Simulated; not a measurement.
Reactions of ClH$_{4}$NO$_{2}$Sn (`[NH2][Sn]([OH])([OH])[Cl]`).

Isolated molecules relaxed with PBE0-D4/def2-TZVP; ΔE leaves out vibrations. CBS: MP2 limit from def2 TZ/QZ plus the TZ coupled-cluster correction, frozen cores. This one scheme is used for every species, atoms too. For atomizations the MP2-based limit and the directly extrapolated one differ by several kJ/mol either way, and by 10 to 25 for some Ge, Se and Sn compounds, so smaller differences from it don't rank the levels. DFT in def2-TZVPP. B3LYP here is the variant with VWN-RPA as its local correlation; programs differ in this. No spin–orbit coupling; open shells (•) take unrestricted orbitals. Spin–orbit coupling would lower the free atoms: a little for Cl, O; strongly for Sn. Elements past krypton have def2 core potentials. For Sn outer-core shells are correlated without core-valence functions, so the limit isn't a true one: a few kJ/mol of doubt a bond, and 10 to 20 or more in all where bonds break to atoms. One conformer a species, not always the lowest.

```
                                                             reaction  B3LYP-D4 (eV)  ωB97X-V (eV)  CCSD(T)/CBS(def2) (eV)
`[NH2][Sn]([OH])([OH])[Cl]` + CH₄ → `[CH3][Sn]([OH])([OH])[Cl]` + NH₃           0.10          0.09                    0.06
                  `[NH2][Sn]([OH])([OH])[Cl]` → `NO` + `[OH][Sn][Cl]`           2.03          2.35                    2.46
 `[NH2][Sn]([OH])([OH])[Cl]` + H₂O → `[OH][Sn]([OH])([OH])[Cl]` + NH₃          -0.17         -0.18                   -0.14
           `[NH2][Sn]([OH])([OH])[Cl]` → Cl• + 4 H• + N• + 2 O• + Sn•          30.42         30.87                   31.12
      `[NH2][Sn]([OH])([OH])[Cl]` + H₂ → `[NH2][SnH]([OH])[Cl]` + H₂O           0.07          0.06                    0.08
       `[NH2][Sn]([OH])([OH])[Cl]` + H₂ → `[OH][SnH]([OH])[Cl]` + NH₃          -0.18         -0.19                   -0.13
  `[NH2][Sn]([OH])([OH])[Cl]` + H–F → `[OH][Sn]([OH])([F])[Cl]` + NH₃          -0.47         -0.49                   -0.39
 `[NH2][Sn]([OH])([OH])[Cl]` + HCl → `[OH][Sn]([OH])([Cl])[Cl]` + NH₃          -0.81         -0.79                   -0.78
    `[NH2][Sn]([OH])([OH])[Cl]` → `[NH2][Sn][Cl]` + hydrogen peroxide           3.27          3.63                    3.76
```

Largest T1 diagnostic: 0.017, for `[OH][Sn][Cl]`.

Wall times of runs on species here (2 to 10 atoms): PBE0-D4/def2-TZVPP single point (17 runs), 0.05 to 3.4 s each; B3LYP-D4/def2-TZVPP single point (17 runs), 0.1 to 4.9 s each; wB97X-V/def2-TZVPP single point (17 runs), 0.15 to 8 s each; PBE0-D4/def2-TZVP relaxation (17 runs), 0.15 to 49 s each; CCSD(T)/def2-TZVPP single point (17 runs), 0.1 s to 4.5 min each; PBE0-D4/def2-TZVP vibrational analysis (17 runs), 0.15 s to 2.6 min each. They ran on 2 to 4 threads of various AMD EPYC, Arm Neoverse and Intel Xeon processors (where recorded). Some hosts were shared, and the program was a development build.
